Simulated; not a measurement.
Born–Oppenheimer molecular dynamics of C$_{2}$H$_{7}$AlClFO (13 atoms, charge 0, multiplicity 1). It starts from a rough guess of a transition structure, not a stationary point.

Computed with an electronic-structure code, UKS CAM-B3LYP-D4/STO-3G.

```json
{
 "ensemble": "NVE (velocity Verlet)",
 "time step": "0.5 fs",
 "steps asked": "150",
 "starting velocities drawn for": "300 K",
 "seed": "951612"
}
```

Frames 2.5 fs apart, positions in Å.

Velocities at 10.0 fs (Å/ps):

```
Al 9.69 0.79 0.53
O -8.28 12.45 5.96
C 0.02 -0.74 0.76
C 0.56 -0.65 7.54
F -0.34 -0.26 -8.57
H 25.26 23.90 4.42
Cl -3.25 -5.67 -1.30
H -6.24 -15.37 10.52
H 13.11 -1.71 -15.35
H 4.91 20.53 -19.17
H -14.70 0.27 14.28
H -18.80 -12.21 -5.20
H -17.68 -13.04 10.08
```

```xyz
13
Properties=species:S:1:pos:R:3 time_fs=10.0 energy_less_start_eV=-0.339 T=539
Al -0.798 0.854 0.382
O 0.648 -0.553 0.402
C 1.395 -1.871 0.547
C -1.626 1.212 -1.378
F -1.711 0.624 1.798
H 1.579 0.140 0.777
Cl 1.321 2.096 1.001
H 0.697 -2.655 0.264
H 1.698 -2.030 1.575
H 2.284 -1.942 -0.088
H -1.352 2.204 -1.722
H -1.400 0.507 -2.179
H -2.713 1.216 -1.250
13
Properties=species:S:1:pos:R:3 time_fs=12.5 energy_less_start_eV=-0.812 T=870
Al -0.772 0.856 0.385
O 0.637 -0.519 0.420
C 1.389 -1.870 0.546
C -1.625 1.209 -1.356
F -1.709 0.624 1.773
H 1.509 0.168 0.742
Cl 1.311 2.080 0.997
H 0.681 -2.701 0.287
H 1.737 -2.032 1.569
H 2.290 -1.880 -0.140
H -1.383 2.216 -1.694
H -1.439 0.481 -2.181
H -2.743 1.184 -1.224
13
Properties=species:S:1:pos:R:3 time_fs=15.0 energy_less_start_eV=-0.972 T=982
Al -0.744 0.857 0.391
O 0.643 -0.485 0.443
C 1.373 -1.863 0.539
C -1.626 1.201 -1.329
F -1.703 0.625 1.742
H 1.272 0.161 0.652
Cl 1.298 2.062 0.992
H 0.689 -2.718 0.306
H 1.777 -2.021 1.592
H 2.244 -1.810 -0.172
H -1.405 2.231 -1.680
H -1.458 0.486 -2.146
H -2.717 1.159 -1.192
13
Properties=species:S:1:pos:R:3 time_fs=17.5 energy_less_start_eV=-1.345 T=1239
Al -0.716 0.858 0.400
O 0.640 -0.470 0.462
C 1.352 -1.847 0.534
C -1.627 1.194 -1.298
F -1.693 0.626 1.706
H 1.255 0.339 0.627
Cl 1.280 2.043 0.986
H 0.704 -2.694 0.316
H 1.788 -1.986 1.563
H 2.160 -1.749 -0.187
H -1.426 2.210 -1.670
H -1.443 0.502 -2.100
H -2.685 1.142 -1.141
13
Properties=species:S:1:pos:R:3 time_fs=20.0 energy_less_start_eV=-1.070 T=1052
Al -0.687 0.859 0.409
O 0.634 -0.465 0.480
C 1.327 -1.813 0.533
C -1.622 1.190 -1.262
F -1.680 0.628 1.668
H 1.378 0.507 0.636
Cl 1.260 2.023 0.979
H 0.682 -2.668 0.306
H 1.781 -1.938 1.502
H 2.104 -1.713 -0.228
H -1.443 2.176 -1.660
H -1.396 0.494 -2.076
H -2.702 1.128 -1.067
13
Properties=species:S:1:pos:R:3 time_fs=22.5 energy_less_start_eV=-1.370 T=1262
Al -0.659 0.857 0.418
O 0.635 -0.454 0.499
C 1.296 -1.765 0.529
C -1.615 1.184 -1.222
F -1.666 0.631 1.630
H 1.442 0.436 0.633
Cl 1.238 2.004 0.971
H 0.630 -2.638 0.292
H 1.795 -1.901 1.495
H 2.078 -1.709 -0.283
H -1.451 2.174 -1.657
H -1.345 0.478 -2.042
H -2.711 1.110 -0.994
13
Properties=species:S:1:pos:R:3 time_fs=25.0 energy_less_start_eV=-1.705 T=1490
Al -0.630 0.854 0.424
O 0.644 -0.436 0.518
C 1.263 -1.713 0.516
C -1.605 1.177 -1.183
F -1.653 0.633 1.597
H 1.402 0.179 0.623
Cl 1.214 1.988 0.963
H 0.579 -2.565 0.296
H 1.812 -1.878 1.509
H 2.036 -1.731 -0.304
H -1.459 2.181 -1.643
H -1.319 0.472 -1.972
H -2.668 1.084 -0.944
13
Properties=species:S:1:pos:R:3 time_fs=27.5 energy_less_start_eV=-1.193 T=1133
Al -0.601 0.854 0.428
O 0.648 -0.423 0.535
C 1.237 -1.672 0.503
C -1.591 1.173 -1.147
F -1.644 0.634 1.570
H 1.467 0.036 0.645
Cl 1.190 1.973 0.955
H 0.517 -2.462 0.324
H 1.785 -1.856 1.466
H 1.977 -1.756 -0.297
H -1.470 2.159 -1.599
H -1.318 0.457 -1.902
H -2.626 1.047 -0.908
13
Properties=species:S:1:pos:R:3 time_fs=30.0 energy_less_start_eV=-0.783 T=851
Al -0.570 0.857 0.429
O 0.647 -0.415 0.549
C 1.214 -1.651 0.492
C -1.569 1.170 -1.112
F -1.639 0.633 1.550
H 1.647 0.123 0.706
Cl 1.166 1.960 0.946
H 0.421 -2.390 0.361
H 1.735 -1.843 1.405
H 1.937 -1.771 -0.319
H -1.479 2.142 -1.549
H -1.325 0.417 -1.870
H -2.630 1.002 -0.870
13
Properties=species:S:1:pos:R:3 time_fs=32.5 energy_less_start_eV=-0.947 T=963
Al -0.540 0.863 0.428
O 0.662 -0.397 0.564
C 1.188 -1.655 0.476
C -1.548 1.161 -1.082
F -1.638 0.630 1.539
H 1.584 0.241 0.751
Cl 1.144 1.950 0.938
H 0.319 -2.361 0.396
H 1.720 -1.866 1.415
H 1.911 -1.783 -0.374
H -1.481 2.163 -1.521
H -1.335 0.392 -1.857
H -2.620 0.968 -0.832
13
Properties=species:S:1:pos:R:3 time_fs=35.0 energy_less_start_eV=-0.886 T=919
Al -0.515 0.870 0.426
O 0.690 -0.369 0.579
C 1.161 -1.680 0.458
C -1.530 1.149 -1.061
F -1.639 0.626 1.534
H 1.338 0.313 0.778
Cl 1.124 1.947 0.932
H 0.262 -2.340 0.418
H 1.722 -1.916 1.437
H 1.857 -1.796 -0.419
H -1.482 2.172 -1.503
H -1.344 0.410 -1.845
H -2.567 0.959 -0.793
13
Properties=species:S:1:pos:R:3 time_fs=37.5 energy_less_start_eV=-0.523 T=665
Al -0.499 0.875 0.424
O 0.714 -0.351 0.590
C 1.138 -1.715 0.447
C -1.515 1.139 -1.053
F -1.641 0.621 1.534
H 1.273 0.420 0.855
Cl 1.109 1.951 0.927
H 0.238 -2.326 0.418
H 1.698 -1.972 1.381
H 1.772 -1.821 -0.442
H -1.484 2.135 -1.478
H -1.340 0.445 -1.856
H -2.527 0.964 -0.740
```

Of the whole run (75 fs, mean temperature of the second half 1150 K): The conserved energy stayed within 0.99 meV per atom of its start (net change -0.31 meV per atom), so the integration is sound. The system heated up, since it started high on the potential surface and ran downhill. A run of 0.075 ps of so small a system gives no equilibrium averages. The orbitals stay closed-shell, which can raise the energy where a bond breaks towards radicals; this wasn't checked here. Limits of this set-up: minimal basis.

The run took 12 min on 1 thread of Arm Neoverse V2 (shared host), peak memory 0.2 GiB.
